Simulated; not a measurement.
Reactions of BFH4OSSi, SMILES `OB(F)[SiH2]S`.

Calculated with an electronic-structure code (gas phase, PBE0-D4/def2-TZVP geometries, no zero-point term in ΔE). CCSD(T)/CBS is the MP2 limit (def2-TZVPP, def2-QZVPP) plus CCSD(T) − MP2 in def2-TZVPP, frozen cores. This one scheme is used for every species, atoms too. Functionals use def2-TZVPP. No spin–orbit coupling; open shells (•) take unrestricted orbitals. Spin–orbit coupling would lower the free atoms: a little for B, F, O, S, Si. def2 core potentials past Kr. Bonds to Ge, Te are less sure, by a few kJ/mol each and by 10 to 20 or more in all where they break to atoms, as the def2 sets lack core-valence functions. Scalar relativity is left out up to krypton. Each species was taken in one conformer, which may not be the lowest.

```csv
reaction,ωB97M-V (kcal/mol),ωB97X-V (kcal/mol),CCSD(T)/CBS(def2) (kcal/mol)
`OB(F)[SiH2]S` → `OBF` + `[SiH]S`,31.3,36.5,32.8
`OB(F)[SiH2]S` + `NBOCF` → `FCOB[SiH2]S` + `NB(O)F`,7.8,7.8,6.8
`OB(F)[SiH2]S` + H₂Te → `S[SiH2][TeH]` + `OBF`,-19.8,-18.8,-21.2
`OB(F)[SiH2]S` + `CNCO` → `CB(O)F` + `OCN[SiH2]S`,-41.6,-39.4,-40.9
`OB(F)[SiH2]S` + H₂ → `OB(F)[SiH3]` + H₂S,8.8,8.4,9.2
`OB(F)[SiH2]S` + `C#[C][GeH2][SiH3]` → `O[B](F)[GeH2][SiH3]` + `C#C[SiH2]S`,-7.8,-6.7,-8.0
`OB(F)[SiH2]S` → B• + F• + 4 H• + O• + S• + Si•,790.3,790.3,786.3
`OB(F)[SiH2]S` → `O[SiH2]SBF`,-11.4,-10.5,-11.8
`OB(F)[SiH2]S` + CH₃OH → `COB(O)F` + `[SiH3]S`,-36.1,-35.0,-35.2
`OB(F)[SiH2]S` + `O[SiH3]` → `[SiH3]O[SiH2]S` + `OBF`,-34.2,-33.2,-34.3
```

Largest T1 diagnostic: 0.016, for `[SiH]S`.

Wall times of runs on species here (2 to 12 atoms): PBE0-D4/def2-TZVPP single point (23 runs), 0.05 to 8.1 s each on 2 to 4 threads, plus one NVIDIA H100 GPU for one of the runs; PBE0-D4/def2-TZVP vibrational analysis (16 runs), 0.15 s to 2.7 min each on 2 threads. They ran on various AMD EPYC, Arm Neoverse and Intel Xeon processors (where recorded). Some hosts and some GPUs were shared, so the times are rough. The program was a development build.
